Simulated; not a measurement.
Question: Neutral darmstadtium: order these configurations by energy. All-electron calculation, Dirac Kohn-Sham, BLYP, spin-unpolarised, spherical densities, finite nucleus; Fermi nuclear charge, rms radius of each element as measured or else 0.836 A^(1/3) + 0.57 fm. Program: a radial shooting solver on a logarithmic mesh with Libxc functionals. Sub-shells are occupied by j as written (lower j first in brackets). [Rn] 5f14 6d(3/2: 3, 5/2: 4) 7s2 7p(1/2: 1, 3/2: 0); [Rn] 5f14 6d(3/2: 3, 5/2: 5) 7s1 7p(1/2: 1, 3/2: 0); [Rn] 5f14 6d(3/2: 3, 5/2: 5) 7s2; [Rn] 5f14 6d(3/2: 4, 5/2: 3) 7s2 7p(1/2: 1, 3/2: 0); [Rn] 5f14 6d(3/2: 4, 5/2: 4) 7s1 7p(1/2: 1, 3/2: 0); [Rn] 5f14 6d(3/2: 4, 5/2: 4) 7s2; [Rn] 5f14 6d(3/2: 4, 5/2: 5) 7s1.

Answer: From the lowest, in eV above it: [Rn] 5f14 6d(3/2: 4, 5/2: 4) 7s2 0.000; [Rn] 5f14 6d(3/2: 3, 5/2: 5) 7s2 2.504; [Rn] 5f14 6d(3/2: 4, 5/2: 5) 7s1 3.053; [Rn] 5f14 6d(3/2: 4, 5/2: 3) 7s2 7p(1/2: 1, 3/2: 0) 3.443; [Rn] 5f14 6d(3/2: 4, 5/2: 4) 7s1 7p(1/2: 1, 3/2: 0) 5.937; [Rn] 5f14 6d(3/2: 3, 5/2: 4) 7s2 7p(1/2: 1, 3/2: 0) 6.097; [Rn] 5f14 6d(3/2: 3, 5/2: 5) 7s1 7p(1/2: 1, 3/2: 0) 8.491.

Cost: 7 timed runs behind this took 0.59 to 12 s of wall time each (median 0.61 s), on one thread (processor not recorded).
